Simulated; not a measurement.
The gradient vanishes at this geometry of C2H7NSi.

```xyz
11

Si     0.9245    -0.1768     0.7999
N     -0.7102    -0.5913     0.5329
C     -1.5249    -0.1638    -0.6008
C      1.8882     0.8078    -0.2108
H      1.3892    -0.8102     2.0615
H     -1.1794    -1.1856     1.2064
H     -2.5372    -0.5795    -0.5152
H     -1.1003    -0.5070    -1.5584
H     -1.6148     0.9340    -0.6453
H      2.9249     1.0037     0.0644
H      1.5399     1.2688    -1.1345
```
Charge 0, spin multiplicity 1.

### Question
Is this stationary point a minimum or a saddle point for PBE/def2-TZVP, restricted as run? Give the evidence from the Hessian.

### Answer
First-order saddle, 176i cm⁻¹. Vibrational wavenumbers (cm⁻¹): 176i, 141, 161, 194, 336, 353, 551, 642, 652, 718, 846, 992, 1088, 1111, 1128, 1322, 1341, 1414, 1434, 1467, 2216, 2945, 2989, 3050, 3094, 3184, 3552. The lowest imaginary mode moves mainly H6, H7, H8, H9. Stepping along it and relaxing lowers the energy by 0.022 eV: the bonds are kept (that point against this one: another conformation, H–C–N–Si torsions 14/106/133° against 60/180°), and the point group is then C1 (minimum). Another start of this set ends 0.90 eV lower than the final point (C=C[SiH2]N; C1).
